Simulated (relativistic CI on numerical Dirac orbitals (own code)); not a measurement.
# Energy levels of At23+

Computed by Dirac-Coulomb-Breit CI, orbitals from a KLI potential per configuration, model QED (radiative potential, 1s self-energy scaled to tabulated hydrogen-like ionisation energies), unscaled Slater integrals (own radial code, finite nucleus).

Configurations in the expansion (outside the closed core [Kr] 4d10): 4f14 5s2, 4f14 5s 5p, 4f14 5s 5d, 4f13 5s2 5p, 4f14 5s 5f, 4f14 5p 5d, 4f14 5s 5g, 4f13 5s2 5d, 4f14 5p2, 4f13 5p3, 4f13 5p2 5d, 4f14 5d2, 4f13 5p 5d2, 4f13 5d3, 4f14 5f2, 4f13 5p 5f2, 4f13 5d 5f2. Double excitations out of closed p, d and f shells are left out; levels of such configurations are missing from the list, as are those of other unlisted configurations, and high levels can miss mixing partners.

| No. | Configuration | Term | J | E (eV) | % | Landé g | Lifetime (s) | jj configuration (%) |
| --- | --- | --- | --- | --- | --- | --- | --- | --- |
| 1 | 4f14 5s2 | 1S | 0 | 0.000 | 99 |  |  | closed (99) |
| 2 | 4f14 5s 5p | 3P° | 0 | 46.771 | 100 |  |  | 5s 5p1/2 (100) |
| 3 | 4f14 5s 5p | 3P° | 1 | 50.664 | 79 | 1.392 | 1.16e-10 | 5s 5p1/2 (98) |
| 4 | 4f14 5s 5p | 3P° | 2 | 87.842 | 100 | 1.499 | 3.21e-06 | 5s 5p3/2 (100) |
| 5 | 4f14 5s 5p | 1P° | 1 | 97.508 | 78 | 1.105 | 3.89e-12 | 5s 5p3/2 (98) |
| 6 | 4f14 5p2 | 3P | 0 | 107.944 | 72 |  | 1.42e-11 | 5p1/2^2 (99) |
| 7 | 4f13 5s2 5p | 3D | 3 | 111.605 | 59 | 1.213 | 1.37e-06 | 4f7/2^7 5p1/2 (99) |
| 8 | 4f13 5s2 5p | 3G | 4 | 112.090 | 44 | 1.075 | 4.67e+00 | 4f7/2^7 5p1/2 (100) |
| 9 | 4f13 5s2 5p | 3G | 3 | 118.166 | 76 | 0.814 | 2.83e-05 | 4f5/2^5 4f7/2^8 5p1/2 (100) |
| 10 | 4f13 5s2 5p | 3F | 2 | 119.285 | 41 | 0.901 | 5.89e-08 | 4f5/2^5 4f7/2^8 5p1/2 (99) |
| 11 | 4f14 5p2 | 3P | 1 | 145.132 | 100 | 1.499 | 4.79e-12 | 5p1/2 5p3/2 (100) |
| 12 | 4f14 5p2 | 1D | 2 | 145.891 | 62 | 1.164 | 8.56e-12 | 5p1/2 5p3/2 (95) |
| 13 | 4f13 5s2 5p | 3G | 5 | 152.377 | 99 | 1.197 | 2.89e-06 | 4f7/2^7 5p3/2 (99) |
| 14 | 4f13 5s2 5p | 1D | 2 | 152.829 | 50 | 1.076 | 2.72e-09 | 4f7/2^7 5p3/2 (96) |
| 15 | 4f13 5s2 5p | 1F | 3 | 153.915 | 43 | 1.131 | 2.71e-08 | 4f7/2^7 5p3/2 (99) |
| 16 | 4f13 5s2 5p | 3F | 4 | 155.032 | 71 | 1.178 | 2.63e-06 | 4f7/2^7 5p3/2 (99) |
| 17 | 4f13 5s2 5p | 3D | 1 | 157.765 | 99 | 0.493 | 1.25e-09 | 4f5/2^5 4f7/2^8 5p3/2 (99) |
| 18 | 4f13 5s2 5p | 3G | 4 | 159.508 | 53 | 1.037 | 2.77e-06 | 4f5/2^5 4f7/2^8 5p3/2 (99) |
| 19 | 4f13 5s2 5p | 3F | 2 | 160.573 | 58 | 0.843 | 1.55e-09 | 4f5/2^5 4f7/2^8 5p3/2 (96) |
| 20 | 4f13 5s2 5p | 3F | 3 | 161.363 | 49 | 0.994 | 1.85e-07 | 4f5/2^5 4f7/2^8 5p3/2 (99) |
| 21 | 4f14 5s 5d | 3D | 1 | 175.869 | 100 | 0.497 | 2.20e-12 | 5s 5d3/2 (100) |
| 22 | 4f14 5s 5d | 3D | 2 | 177.021 | 73 | 1.160 | 2.24e-12 | 5s 5d3/2 (87) |
| 23 | 4f14 5p2 | 3P | 2 | 182.656 | 40 | 1.236 | 5.57e-12 | 5p3/2^2 (50) |
| 24 | 4f14 5s 5d | 3D | 3 | 183.329 | 100 | 1.332 | 4.28e-12 | 5s 5d5/2 (100) |
| 25 | 4f14 5p2 | 1S | 0 | 192.473 | 71 |  | 3.11e-12 | 5p3/2^2 (99) |
| 26 | 4f14 5s 5d | 1D | 2 | 194.115 | 52 | 1.101 | 1.97e-12 | 5s 5d5/2 (44) |
| 27 | 4f14 5p 5d | 3F° | 2 | 225.642 | 77 | 0.752 | 2.25e-11 | 5p1/2 5d3/2 (99) |
| 28 | 4f14 5p 5d | 3D° | 1 | 234.689 | 55 | 0.816 | 1.64e-12 | 5p1/2 5d3/2 (99) |
| 29 | 4f14 5p 5d | 3F° | 3 | 237.636 | 60 | 1.111 | 6.73e-12 | 5p1/2 5d5/2 (96) |
| 30 | 4f14 5p 5d | 3P° | 2 | 238.029 | 47 | 1.275 | 4.03e-12 | 5p1/2 5d5/2 (99) |

Energies count from the lowest computed level; ° marks odd parity; lifetimes are radiative, by E1, M1, E2, M2, E3 decay to levels of this space only; some are left blank where a channel outside the calculation adds to the decay or the decay crosses a small, uncertain gap. Filled j subshells are mostly left out of the jj labels.

The mean weight of the leading LS term, summed over parents, in these 30 levels is 70 %, and that of the leading jj configuration (from the same eigenvectors) 95 %, so jj coupling describes them better and the LS labels are nominal.

At this charge energies of transitions that change n are usually good to better than 1 %, and those within a shell (Δn = 0) to a few per cent.

LS names give the leading component of a level, which can be under half, so a name can repeat, a term be missing and a line seem to break the LS rules.

The run behind this took 2.8 s on one thread of Intel Xeon Platinum 8488C (Sapphire Rapids). The host was shared with other jobs.
